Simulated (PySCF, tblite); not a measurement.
Isomers of C5H10F2SSi, one GFN2-xTB conformer each. Single-point energies are computed at PBE0/pcSseg-1 (PySCF, gas phase, no added dispersion term), electronic only.

```tsv
SMILES	GFN2-xTB relative energy (kcal/mol)
CC(F)(F)[Si@@H](S)C1CC1	72.8
CC(=S)[C@@H](C)C[SiH](F)F	0.0
C=C(C)[Si@@H](S)C(C)(F)F	76.5
C[C@]([SiH3])(CF)C(=S)CF	82.2
```

Conformers: `[CH3:1][C:2]([F:3])([F:4])[Si@@H:5]([SH:6])[CH:7]1[CH2:8][CH2:9]1` with C1–C2–Si5–S6 68°, C2–Si5–S6–H 40°, C2–Si5–C7–C8 168°; `[CH3:1][C:2](=[S:3])[C@@H:4]([CH3:5])[CH2:6][SiH:7]([F:8])[F:9]` with C1–C2–C4–C5 -69°, C2–C4–C6–Si7 58°, C4–C6–Si7–F8 -85°; `[CH2:1]=[C:2]([CH3:3])[Si@@H:4]([SH:5])[C:6]([CH3:7])([F:8])[F:9]` with C1–C2–Si4–S5 -119°, C2–Si4–S5–H 74°, C2–Si4–C6–C7 179°; `[CH3:1][C@:2]([SiH3:3])([CH2:4][F:5])[C:6](=[S:7])[CH2:8][F:9]` with C1–C2–C4–F5 -68°, C1–C2–C6–S7 -25°, C2–C6–C8–F9 41°.

Problem. What does PBE0/pcSseg-1 give for the same structures?

Solution. 
```json
{"SMILES": "CC(=S)[C@@H](C)C[SiH](F)F", "PBE0/pcSseg-1 E (Eh)": "-1083.28116", "PBE0/pcSseg-1 (kcal/mol)": "0.0", "GFN2-xTB (kcal/mol)": "0.0", "point group": "C1"}
{"SMILES": "C=C(C)[Si@@H](S)C(C)(F)F", "PBE0/pcSseg-1 E (Eh)": "-1083.18354", "PBE0/pcSseg-1 (kcal/mol)": "61.3", "GFN2-xTB (kcal/mol)": "76.5", "point group": "C1"}
{"SMILES": "CC(F)(F)[Si@@H](S)C1CC1", "PBE0/pcSseg-1 E (Eh)": "-1083.17891", "PBE0/pcSseg-1 (kcal/mol)": "64.2", "GFN2-xTB (kcal/mol)": "72.8", "point group": "C1"}
{"SMILES": "C[C@]([SiH3])(CF)C(=S)CF", "PBE0/pcSseg-1 E (Eh)": "-1083.12490", "PBE0/pcSseg-1 (kcal/mol)": "98.1", "GFN2-xTB (kcal/mol)": "82.2", "point group": "C1"}
```

Both levels put the same isomer lowest; measured from each level's own lowest isomer, the values differ by up to 15.9 kcal/mol (C[C@]([SiH3])(CF)C(=S)CF: 82.2 against 98.1). As drawn, the lowest has an Si–F bond, which the highest lacks.

Problem. Which frontier levels, dipoles and rotational constants go with these structures?

Solution. 
```
                   SMILES  HOMO (eV, PBE0/pcSseg-1)  LUMO (eV)  dipole (D)       A, B, C (MHz)
CC(=S)[C@@H](C)C[SiH](F)F                     -6.46      -2.16        3.16  1630, 724.6, 613.5
 C=C(C)[Si@@H](S)C(C)(F)F                     -7.49      -0.55        0.60  1348, 966.1, 671.8
  CC(F)(F)[Si@@H](S)C1CC1                     -7.55       0.17        0.74  1486, 865.4, 661.7
 C[C@]([SiH3])(CF)C(=S)CF                     -6.63      -2.41        1.95   1101, 1004, 943.3
```

Problem. What happens when harmonic zero-point energies from GFN2-xTB frequencies are added?

Solution. 
```tsv
SMILES	ZPE (kcal/mol)	electronic (kcal/mol)	with ZPE (kcal/mol)
CC(=S)[C@@H](C)C[SiH](F)F	88.5	0.0	0.0
C=C(C)[Si@@H](S)C(C)(F)F	84.8	61.3	57.5
CC(F)(F)[Si@@H](S)C1CC1	85.9	64.2	61.6
C[C@]([SiH3])(CF)C(=S)CF	85.0	98.1	94.5
```

The zero-point energies span 3.7 kcal/mol. The order is unchanged.

Wall-clock times with 19 atoms in the input: PBE0/pcSseg-1 NMR shielding in PySCF (4 runs), 55 to 92 s each. They ran on one thread of Arm Neoverse N1 or Arm Neoverse V1. The hosts were shared with other jobs.
